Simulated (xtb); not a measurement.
xtb input (GFN1-xTB):

```bash
xtb mol.xyz --gfn 1 --sp --chrg -1 --uhf 0
```
mol.xyz:
```
3

B      0.31842589    -0.56037109    -0.14305916
F      0.23682574     0.07215484     1.09084122
F     -0.41372902     0.23916243    -1.01136391
```

Output:

```
           -------------------------------------------------
          |                Calculation Setup                |
           -------------------------------------------------

           -------------------------------------------------
          |                 G F N 1 - x T B                 |
           -------------------------------------------------

        Reference                      10.1021/acs.jctc.7b00118
      * Hamiltonian:
        H0-scaling (s, p, d)           1.850000    2.250000    2.000000
        zeta-weighting                 0.000000
      * Dispersion:
        s8                             2.400000
        a1                             0.630000
        a2                             5.000000
        s9                             0.000000
      * Repulsion:
        kExp                           1.500000
        rExp                           1.000000
      * Coulomb:
        alpha                          2.000000
        third order                    atomic
        anisotropic                    false
      * Halogen bond correction:
        rad-scale                      1.300000
        damping                        0.440000

          ...................................................
          :                      SETUP                      :
          :.................................................:
          :  # basis functions                  12          :
          :  # atomic orbitals                  12          :
          :  # shells                            6          :
          :  # electrons                        18          :
          :  # halogen bonds                     0          :
          :  max. iterations                   250          :
          :  Hamiltonian                  GFN1-xTB          :
          :  restarted?                      false          :
          :  GBSA solvation                  false          :
          :  PC potential                    false          :
          :  electronic temp.          300.0000000     K    :
          :  accuracy                    1.0000000          :
          :  -> integral cutoff          0.2500000E+02      :
          :  -> integral neglect         0.1000000E-07      :
          :  -> SCF convergence          0.1000000E-05 Eh   :
          :  -> wf. convergence          0.2000000E-04 e    :
          :  Broyden damping             0.4000000          :
          :  net charge                         -1          :
          :  unpaired electrons                  0          :
          ...................................................

 iter      E             dE          RMSdq      gap      omega  full diag
   1    -11.9042599 -0.119043E+02  0.570E+00    3.65       0.0  T
   2    -11.9042747 -0.148761E-04  0.343E+00    3.65       1.0  T
   3    -11.9042776 -0.288539E-05  0.444E-02    3.65       1.3  T
   4    -11.9042789 -0.126923E-05  0.364E-03    3.65      15.9  T
   5    -11.9042789 -0.536748E-08  0.905E-06    3.65    6379.4  T
   6    -11.9042789 -0.159872E-13  0.504E-06    3.65   11448.3  T

   *** convergence criteria satisfied after 6 iterations ***

         #    Occupation            Energy/Eh            Energy/eV
      -------------------------------------------------------------
         1        2.0000           -0.5132337             -13.9658
       ...           ...                  ...                  ...
         3        2.0000           -0.2776857              -7.5562
         4        2.0000           -0.2391109              -6.5065
         5        2.0000           -0.2385204              -6.4905
         6        2.0000           -0.2350547              -6.3962
         7        2.0000           -0.2138152              -5.8182
         8        2.0000           -0.2002582              -5.4493
         9        2.0000           -0.0425338              -1.1574 (HOMO)
        10                          0.0915695               2.4917 (LUMO)
        11                          0.4470797              12.1657
        12                          0.4736941              12.8899
      -------------------------------------------------------------
                  HL-Gap            0.1341033 Eh            3.6491 eV
             Fermi-level            0.0245179 Eh            0.6672 eV

 SCC (total)                   0 d,  0 h,  0 min,  0.003 sec
 SCC setup                      ...        0 min,  0.000 sec (  4.333%)
 Dispersion                     ...        0 min,  0.000 sec (  1.987%)
 classical contributions        ...        0 min,  0.000 sec (  1.019%)
 integral evaluation            ...        0 min,  0.000 sec ( 18.116%)
 iterations                     ...        0 min,  0.001 sec ( 44.481%)
 molecular gradient             ...        0 min,  0.001 sec ( 21.298%)
 printout                       ...        0 min,  0.000 sec (  8.255%)

         :::::::::::::::::::::::::::::::::::::::::::::::::::::
         ::                     SUMMARY                     ::
         :::::::::::::::::::::::::::::::::::::::::::::::::::::
         :: total energy             -11.883941487865 Eh    ::
         :: gradient norm              0.115454114882 Eh/a0 ::
         :: HOMO-LUMO gap              3.649136174760 eV    ::
         ::.................................................::
         :: SCC energy               -11.904278898193 Eh    ::
         :: -> electrostatic           0.202437527509 Eh    ::
         :: repulsion energy           0.020607551242 Eh    ::
         :: dispersion energy         -0.000270140915 Eh    ::
         :: halogen bond corr.         0.000000000000 Eh    ::
         :: add. restraining           0.000000000000 Eh    ::
         :: total charge              -1.000000000000 e     ::
         :::::::::::::::::::::::::::::::::::::::::::::::::::::

           -------------------------------------------------
          |                Property Printout                |
           -------------------------------------------------

    * Orbital Energies and Occupations

         #    Occupation            Energy/Eh            Energy/eV
      -------------------------------------------------------------
         1        2.0000           -0.5132337             -13.9658
         2        2.0000           -0.5076247             -13.8132
         3        2.0000           -0.2776857              -7.5562
         4        2.0000           -0.2391109              -6.5065
         5        2.0000           -0.2385204              -6.4905
         6        2.0000           -0.2350547              -6.3962
         7        2.0000           -0.2138152              -5.8182
         8        2.0000           -0.2002582              -5.4493
         9        2.0000           -0.0425338              -1.1574 (HOMO)
        10                          0.0915695               2.4917 (LUMO)
        11                          0.4470797              12.1657
        12                          0.4736941              12.8899
      -------------------------------------------------------------
                  HL-Gap            0.1341033 Eh            3.6491 eV
             Fermi-level            0.0245179 Eh            0.6672 eV

  Mulliken/CM5 charges         n(s)   n(p)   n(d)
     1B    -0.13721 -0.22820   1.550  1.587  0.000
     2F    -0.43139 -0.38590   1.835  5.596  0.000
     3F    -0.43139 -0.38590   1.835  5.596  0.000

Wiberg/Mayer (AO) data.
largest (>0.10) Wiberg bond orders for each atom

 ---------------------------------------------------------------------------
     #   Z sym  total        # sym  WBO       # sym  WBO       # sym  WBO
 ---------------------------------------------------------------------------
     1   5 B    1.807 --     2 F    0.904     3 F    0.904
     2   9 F    0.943 --     1 B    0.904
Note: The following floating-point exceptions are signalling: IEEE_DENORMAL
normal termination of xtb
     3   9 F    0.943 --     1 B    0.904
 ---------------------------------------------------------------------------

Topologies differ in total number of bonds
Writing topology from bond orders to xtbtopo.mol

 dipole moment from electron density (au)
     X       Y       Z
  -0.3470   0.6106   0.1559  total (Debye):    1.829

           -------------------------------------------------
          | TOTAL ENERGY              -11.883941487865 Eh   |
          | GRADIENT NORM               0.115454114882 Eh/α |
          | HOMO-LUMO GAP               3.649136174760 eV   |
           -------------------------------------------------

------------------------------------------------------------------------
------------------------------------------------------------------------
 total:
 SCF:
```
